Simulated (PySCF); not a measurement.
Species: `FC1=COC[C@@H]1C(F)(F)F`. The columns A, B, C and D hold Mulliken, IAO, Hirshfeld and ESP-fitted charges (e) of one PBE0/pcSseg-1 density (PySCF), in a shuffled order. Coordinates in Å (GFN2-xTB); the density's dipole moment is (-1.14, -0.78, -1.63) D.

```tsv
atom	x	y	z	A	B	C	D
F1	-0.685	2.306	0.527	-0.252	-0.154	-0.256	-0.082
C2	-0.802	1.008	0.235	+0.193	+0.105	+0.209	+0.034
C3	-1.817	0.200	0.517	+0.010	-0.081	+0.173	+0.006
O4	-1.643	-1.062	0.061	-0.336	-0.256	-0.461	-0.122
C5	-0.389	-1.126	-0.621	-0.060	-0.057	+0.173	+0.013
C6	0.283	0.257	-0.497	-0.199	-0.108	-0.481	-0.063
C7	1.581	0.183	0.310	+0.805	+0.448	+0.854	+0.256
F8	2.472	-0.627	-0.290	-0.290	-0.194	-0.275	-0.096
F9	1.392	-0.308	1.540	-0.279	-0.144	-0.263	-0.088
F10	2.172	1.371	0.441	-0.273	-0.155	-0.258	-0.089
H11	-2.735	0.400	1.035	+0.185	+0.200	+0.131	+0.075
H12	-0.582	-1.395	-1.663	+0.161	+0.123	+0.138	+0.056
H13	0.210	-1.916	-0.157	+0.165	+0.132	+0.145	+0.047
H14	0.541	0.708	-1.461	+0.170	+0.139	+0.170	+0.054
```

Which column most likely holds the ESP-fitted charges?

B. Σ q r misses the density's dipole by 0.05 D (B), 0.85 D (D), 1.36 D (C), 1.37 D (A). Charges fitted to the outside potential are the only set here that is tied to the molecule's multipoles.

And the Hirshfeld charges?

D. The mean sizes are 0.077 e (D), 0.164 e (B), 0.241 e (A), 0.285 e (C), and Hirshfeld charges are commonly the smallest of these schemes.

As computed, A = IAO, B = ESP-fitted, C = Mulliken, D = Hirshfeld. Hydrogens on carbon: IAO +0.16 to +0.19, ESP-fitted +0.12 to +0.20, Mulliken +0.13 to +0.17, Hirshfeld +0.05 to +0.08 e.

The Hirshfeld scheme divides the density at each point in proportion to the densities of the neutral, spherically averaged free atoms. The IAO scheme counts the electrons in orthogonalised intrinsic atomic orbitals, a minimal basis polarised so that it spans the occupied orbitals exactly.

Geometry: GFN2-xTB; no solvent, vibrations or thermal averaging.

Conformer computed: `[F:1][C:2]1=[CH:3][O:4][CH2:5][C@@H:6]1[C:7]([F:8])([F:9])[F:10]`: C5–C6–C7–F8 61°.

Timing: the PBE0/pcSseg-1 NMR shielding run behind this (14 atoms in its input) took 36 s on one thread of Arm Neoverse V2, with a peak memory of 0.84 GiB. The host was shared with other jobs, which can slow a run.
